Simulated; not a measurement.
Candidate structures and what became of them. SiGeCl4. Multiplicity 1 throughout.

Calculation: PBE-D3(BJ)/def2-TZVP, restricted as run.

```json
[
 {"": "A", "start": "two intended bridges, folded", "first stationary point": "very flat minimum", "final structure": "network as at the start; three-dimensional, 6 bonds (2 Cl with 1 neighbour, 2 Cl with 2 neighbours, 1 Ge with 3 neighbours, 1 Si with 3 neighbours) Cl[Si]1[Cl]->[Ge]([Cl])<-[Cl]1", "point group": "Cs", "ΔE (kcal/mol)": "0.0"},
 {"": "B", "start": "two intended bridges, planar ring", "first stationary point": "saddle of order 4 (C2v; mode on Si)", "final structure": "network as at the start; three-dimensional, 6 bonds (2 Cl with 1 neighbour, 2 Cl with 2 neighbours, 1 Ge with 3 neighbours, 1 Si with 3 neighbours) Cl[Si]1[Cl]->[Ge]([Cl])<-[Cl]1", "point group": "Cs", "ΔE (kcal/mol)": "0.0"},
 {"": "C", "start": "direct bond, ends eclipsed", "first stationary point": "first-order saddle (C2v; mode on Si; against the end: Ge–Si 2.17 against 2.53 Å; Cl–Ge 2.14 against 2.20 Å; sorted bond angles differing by up to 17°; Cl–Ge–Si–Cl torsions 0/180° against 67/177°)", "final structure": "network as at the start; three-dimensional, 5 bonds (4 Cl with 1 neighbour, 1 Ge with 3 neighbours, 1 Si with 3 neighbours) Cl[Si](Cl)=[Ge]([Cl])[Cl]", "point group": "Cs", "ΔE (kcal/mol)": "1.5"},
 {"": "D", "start": "trans-bent", "first stationary point": "minimum", "final structure": "network as at the start; three-dimensional, 5 bonds (4 Cl with 1 neighbour, 1 Ge with 3 neighbours, 1 Si with 3 neighbours) Cl[Si](Cl)=[Ge]([Cl])[Cl]", "point group": "Cs", "ΔE (kcal/mol)": "1.5"}
]
```

A symmetric start tends to keep its symmetry and may stop on a saddle point; such points were followed down their imaginary modes. ΔE is the electronic energy of the final structure above the lowest one found. Bonds are judged by distance (1.2 times the sum of covalent radii, 1.32 for bridging hydrogen, 1.5 where pieces are held stiffly; atoms across a flat four-ring of two O, N, S or halogen bridges, and doubly bridged s-block atoms, are not joined). A few starts can't show that the lowest structure is among them.
